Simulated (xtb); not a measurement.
xtb input (GFN1-xTB):

```bash
xtb mol.xyz --gfn 1 --sp --chrg 0 --uhf 1
```
mol.xyz:
```
8

C     -2.25150173     0.16333615    -0.78193884
C     -1.14270559    -0.04616039     0.00078594
C      0.15474489     0.14723894    -0.43450615
Cl     1.51284318    -0.12828966     0.58252851
H     -2.16327956     0.49956437    -1.80697625
H     -3.24579918    -0.00243630    -0.39424527
H     -1.27785289    -0.38336846     1.02303415
H      0.40537211     0.48067638    -1.43084296
```

Output:

```
           -------------------------------------------------
          |                Calculation Setup                |
           -------------------------------------------------

           -------------------------------------------------
          |                 G F N 1 - x T B                 |
           -------------------------------------------------

        Reference                      10.1021/acs.jctc.7b00118
      * Hamiltonian:
        H0-scaling (s, p, d)           1.850000    2.250000    2.000000
        zeta-weighting                 0.000000
      * Dispersion:
        s8                             2.400000
        a1                             0.630000
        a2                             5.000000
        s9                             0.000000
      * Repulsion:
        kExp                           1.500000
        rExp                           1.000000
      * Coulomb:
        alpha                          2.000000
        third order                    atomic
        anisotropic                    false
      * Halogen bond correction:
        rad-scale                      1.300000
        damping                        0.440000

          ...................................................
          :                      SETUP                      :
          :.................................................:
          :  # basis functions                  30          :
          :  # atomic orbitals                  29          :
          :  # shells                           17          :
          :  # electrons                        23          :
          :  # halogen bonds                     0          :
          :  max. iterations                   250          :
          :  Hamiltonian                  GFN1-xTB          :
          :  restarted?                      false          :
          :  GBSA solvation                  false          :
          :  PC potential                    false          :
          :  electronic temp.          300.0000000     K    :
          :  accuracy                    1.0000000          :
          :  -> integral cutoff          0.2500000E+02      :
          :  -> integral neglect         0.1000000E-07      :
          :  -> SCF convergence          0.1000000E-05 Eh   :
          :  -> wf. convergence          0.2000000E-04 e    :
          :  Broyden damping             0.4000000          :
          :  net charge                          0          :
          :  unpaired electrons                  1          :
          ...................................................

 iter      E             dE          RMSdq      gap      omega  full diag
   1    -12.7904473 -0.127904E+02  0.833E+00    3.90       0.0  T
   2    -12.8072030 -0.167557E-01  0.503E+00    3.83       1.0  T
   3    -12.8014035  0.579950E-02  0.126E+00    3.82       1.0  T
   4    -12.8095339 -0.813032E-02  0.165E-01    3.84       1.0  T
   5    -12.8096478 -0.113979E-03  0.490E-02    3.83       1.0  T
   6    -12.8096553 -0.745744E-05  0.345E-03    3.83      10.2  T
   7    -12.8096553 -0.374650E-07  0.613E-04    3.83      57.7  T
   8    -12.8096553 -0.427086E-09  0.174E-04    3.83     203.6  T
   9    -12.8096553 -0.168308E-09  0.720E-05    3.83     490.8  T

   *** convergence criteria satisfied after 9 iterations ***

         #    Occupation            Energy/Eh            Energy/eV
      -------------------------------------------------------------
         1        2.0000           -0.9155309             -24.9129
       ...           ...                  ...                  ...
         6        2.0000           -0.5477752             -14.9057
         7        2.0000           -0.5096013             -13.8670
         8        2.0000           -0.5081626             -13.8278
         9        2.0000           -0.4944615             -13.4550
        10        2.0000           -0.4586335             -12.4801
        11        2.0000           -0.4586071             -12.4793
        12        1.0000           -0.3579851              -9.7413 (HOMO)
        13                         -0.2171362              -5.9086 (LUMO)
        14                         -0.1866838              -5.0799
        15                         -0.1120009              -3.0477
        16                         -0.1059707              -2.8836
        17                         -0.0839219              -2.2836
       ...                                ...                  ...
        29                          0.5330421              14.5048
      -------------------------------------------------------------
                  HL-Gap            0.1408489 Eh            3.8327 eV
             Fermi-level           -0.3479284 Eh           -9.4676 eV

 SCC (total)                   0 d,  0 h,  0 min,  0.006 sec
 SCC setup                      ...        0 min,  0.000 sec (  2.119%)
 Dispersion                     ...        0 min,  0.000 sec (  1.288%)
 classical contributions        ...        0 min,  0.000 sec (  0.627%)
 integral evaluation            ...        0 min,  0.001 sec ( 20.113%)
 iterations                     ...        0 min,  0.002 sec ( 33.331%)
 molecular gradient             ...        0 min,  0.002 sec ( 38.193%)
 printout                       ...        0 min,  0.000 sec (  4.107%)

         :::::::::::::::::::::::::::::::::::::::::::::::::::::
         ::                     SUMMARY                     ::
         :::::::::::::::::::::::::::::::::::::::::::::::::::::
         :: total energy             -12.663315747680 Eh    ::
         :: gradient norm              0.014327727878 Eh/a0 ::
         :: HOMO-LUMO gap              3.832692768328 eV    ::
         ::.................................................::
         :: SCC energy               -12.809655343408 Eh    ::
         :: -> electrostatic           0.001540264877 Eh    ::
         :: repulsion energy           0.148724555125 Eh    ::
         :: dispersion energy         -0.002384959397 Eh    ::
         :: halogen bond corr.         0.000000000000 Eh    ::
         :: add. restraining           0.000000000000 Eh    ::
         :: total charge              -0.000000000000 e     ::
         :::::::::::::::::::::::::::::::::::::::::::::::::::::

           -------------------------------------------------
          |                Property Printout                |
           -------------------------------------------------

    * Orbital Energies and Occupations

         #    Occupation            Energy/Eh            Energy/eV
      -------------------------------------------------------------
         1        2.0000           -0.9155309             -24.9129
         2        2.0000           -0.6611644             -17.9912
         3        2.0000           -0.6300073             -17.1434
         4        2.0000           -0.6035064             -16.4222
         5        2.0000           -0.5633533             -15.3296
         6        2.0000           -0.5477752             -14.9057
         7        2.0000           -0.5096013             -13.8670
         8        2.0000           -0.5081626             -13.8278
         9        2.0000           -0.4944615             -13.4550
        10        2.0000           -0.4586335             -12.4801
        11        2.0000           -0.4586071             -12.4793
        12        1.0000           -0.3579851              -9.7413 (HOMO)
        13                         -0.2171362              -5.9086 (LUMO)
        14                         -0.1866838              -5.0799
        15                         -0.1120009              -3.0477
        16                         -0.1059707              -2.8836
        17                         -0.0839219              -2.2836
Note: The following floating-point exceptions are signalling: IEEE_DENORMAL
normal termination of xtb
        18                         -0.0582651              -1.5855
        19                         -0.0450228              -1.2251
        20                         -0.0445112              -1.2112
        21                         -0.0393863              -1.0718
        22                         -0.0129301              -0.3518
        23                          0.1853942               5.0448
       ...                                ...                  ...
        29                          0.5330421              14.5048
      -------------------------------------------------------------
                  HL-Gap            0.1408489 Eh            3.8327 eV
             Fermi-level           -0.3479284 Eh           -9.4676 eV

  Mulliken/CM5 charges         n(s)   n(p)   n(d)
     1C    -0.08559 -0.18774   1.050  3.036  0.000
     2C    -0.02829 -0.08702   1.054  2.974  0.000
     3C     0.05090 -0.00310   1.066  2.883  0.000
     4Cl   -0.07537 -0.08000   1.943  5.131  0.001
     5H     0.03229  0.08535   0.968  0.000  0.000
     6H     0.03666  0.08935   0.963  0.000  0.000
     7H     0.03429  0.09138   0.966  0.000  0.000
     8H     0.03511  0.09178   0.965  0.000  0.000

Wiberg/Mayer (AO) data.
largest (>0.10) Wiberg bond orders for each atom

 ---------------------------------------------------------------------------
     #   Z sym  total        # sym  WBO       # sym  WBO       # sym  WBO
 ---------------------------------------------------------------------------
     1   6 C    3.802 --     2 C    1.556     6 H    0.983     5 H    0.983
                             3 C    0.199
     2   6 C    3.995 --     1 C    1.556     3 C    1.439     7 H    0.969
     3   6 C    3.738 --     2 C    1.439     4 Cl   1.106     8 H    0.982
                             1 C    0.199
     4  17 Cl   1.239 --     3 C    1.106
     5   1 H    1.002 --     1 C    0.983
     6   1 H    1.005 --     1 C    0.983
     7   1 H    1.007 --     2 C    0.969
     8   1 H    1.008 --     3 C    0.982
 ---------------------------------------------------------------------------

Topologies differ in total number of bonds
Writing topology from bond orders to xtbtopo.mol

 dipole moment from electron density (au)
     X       Y       Z
  -0.2288   0.0640  -0.2256  total (Debye):    0.833

           -------------------------------------------------
          | TOTAL ENERGY              -12.663315747680 Eh   |
          | GRADIENT NORM               0.014327727878 Eh/α |
          | HOMO-LUMO GAP               3.832692768328 eV   |
           -------------------------------------------------

------------------------------------------------------------------------
------------------------------------------------------------------------
 total:
 SCF:
```
